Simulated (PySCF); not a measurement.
A PySCF script (with the pyscf-properties extension) for the NMR shieldings of `[C@H]1(Cl)[C@H]([BH2-][N+]#CC)CC1`, C6H11BClN, on a GFN2-xTB geometry:

```python
import basis_set_exchange as bse
import numpy as np
from pyscf import gto, dft
from pyscf.prop import nmr

atoms = """
C     3.257919    1.157406    0.642720
C     2.382876    0.223694    0.009525
N     1.673514   -0.526303   -0.494680
B     0.557803   -1.334929   -1.023171
C    -0.736064   -0.708050   -0.231901
C    -2.169649   -1.063907   -0.684722
C    -2.572385    0.408320   -0.501905
C    -1.087753    0.759275   -0.502453
Cl   -0.541100    1.957838    0.697657
H     3.916388    1.616080   -0.094887
H     2.654625    1.931239    1.119895
H     3.858750    0.650815    1.397946
H     0.774871   -2.467519   -0.734116
H     0.525980   -1.140244   -2.198012
H    -0.647428   -0.866608    0.845564
H    -2.203606   -1.375620   -1.726393
H    -2.703953   -1.789610   -0.075788
H    -3.035888    0.590785    0.466530
H    -3.180355    0.865897   -1.281554
H    -0.729693    1.122120   -1.466274
"""
names = dict.fromkeys(["C", "N", "B", "Cl", "H"], "pcSseg-1")
basis = {el: gto.basis.parse(bse.get_basis(n, elements=[el], fmt="nwchem")) for el, n in names.items()}
mol = gto.M(atom=atoms, basis=basis, charge=0, verbose=0)
mf = dft.RKS(mol, xc="PBE0")
mf.grids.level = 2
mf.grids.alignment = dft.numint.BLKSIZE   # the property module wants whole blocks of grid points
mf.conv_tol = 1e-9
mf.kernel()

calc = nmr.RKS(mf)   # GIAO
C = mf.mo_coeff
Co = C[:, mf.mo_occ > 0]
resp = mf.gen_response(singlet=True, hermi=2)
def vind(x):   # induced exchange potential for any number of trial vectors
    d = np.einsum("pi,xij,qj->xpq", C, 2 * x.reshape(-1, C.shape[1], Co.shape[1]), Co, optimize=True)
    return np.einsum("xpq,pi,qj->xij", resp(d - d.transpose(0, 2, 1)), C, Co, optimize=True).ravel()
mo1, _ = nmr.rhf.solve_mo1(calc, with_cphf=vind)
sigma = calc.kernel(mo1)
for i, s in enumerate(sigma):   # ppm
    w = np.linalg.eigvalsh((s + s.T) / 2)
    print("%2d %-2s iso %8.1f  s11 %8.1f  s22 %8.1f  s33 %8.1f" % (i, mol.atom_pure_symbol(i), w.mean(), *w))
```

Question: What does it print?

Answer: 
```
 0 C  iso    184.2  s11    174.6  s22    177.9  s33    200.2
 1 C  iso     67.0  s11    -24.5  s22    -20.1  s33    245.5
 2 N  iso     37.0  s11   -112.5  s22   -105.9  s33    329.3
 3 B  iso    131.4  s11    119.8  s22    132.3  s33    142.0
 4 C  iso    140.3  s11    124.8  s22    132.6  s33    163.5
 5 C  iso    164.2  s11    151.4  s22    160.7  s33    180.6
 6 C  iso    150.2  s11    131.4  s22    140.7  s33    178.5
 7 C  iso    123.1  s11     92.1  s22    123.8  s33    153.4
 8 Cl iso    772.5  s11    604.6  s22    657.6  s33   1055.4
 9 H  iso     29.4  s11     24.6  s22     26.8  s33     37.0
10 H  iso     29.0  s11     23.2  s22     29.4  s33     34.4
11 H  iso     29.5  s11     24.5  s22     26.8  s33     37.1
12 H  iso     29.8  s11     26.1  s22     29.7  s33     33.5
13 H  iso     29.9  s11     26.6  s22     30.2  s33     32.8
14 H  iso     29.7  s11     28.5  s22     29.5  s33     31.3
15 H  iso     30.2  s11     26.8  s22     28.3  s33     35.5
16 H  iso     29.7  s11     26.0  s22     26.6  s33     36.6
17 H  iso     29.4  s11     26.3  s22     28.5  s33     33.5
18 H  iso     29.1  s11     25.6  s22     26.2  s33     35.6
19 H  iso     27.7  s11     24.3  s22     27.2  s33     31.5
```

These numbers come from an equivalent density-fitted implementation of the same equations, which agrees with the script to about 0.01 ppm for H and up to a few tenths of a ppm for heavy atoms, so last digits may differ.

Size and cost of the density-fitted run: 215 basis functions, 82 s wall time on 1 thread of an Arm Neoverse N1, shared host; peak memory 1 GiB.
